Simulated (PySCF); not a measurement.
## How methods differ on the ionisation energy of Rn⁺

Rn⁺ [Xe] 4f14 5d10 6s2 6p5 (2P) → Rn²⁺ [Xe] 4f14 5d10 6s2 6p4 (3P), as a difference of total energies. Computed with PySCF 2.14 in aug-cc-pV5Z-PP with ECP60MDF, with a scalar-relativistic core potential. Correlated levels: valence: 5s2 5p6 5d10 frozen. The calculations carry no spin-orbit coupling.

Problem. Order these methods by the ionisation energy they give, lowest first.
A. r2SCAN
B. PBE0
C. M06
D. BP86

Solution. C (19.596 eV), A (19.814 eV), B (19.858 eV), D (19.984 eV).

Spin-orbit coupling is strong in these open shells (close to jj coupling). The scalar numbers leave it out and a first-order estimate fails, so it can dominate the gap to the real levels.

For comparison: 18.99 ± 0.06 eV (theoretical estimate listed by NIST; NIST Atomic Spectra Database, ionization energies).
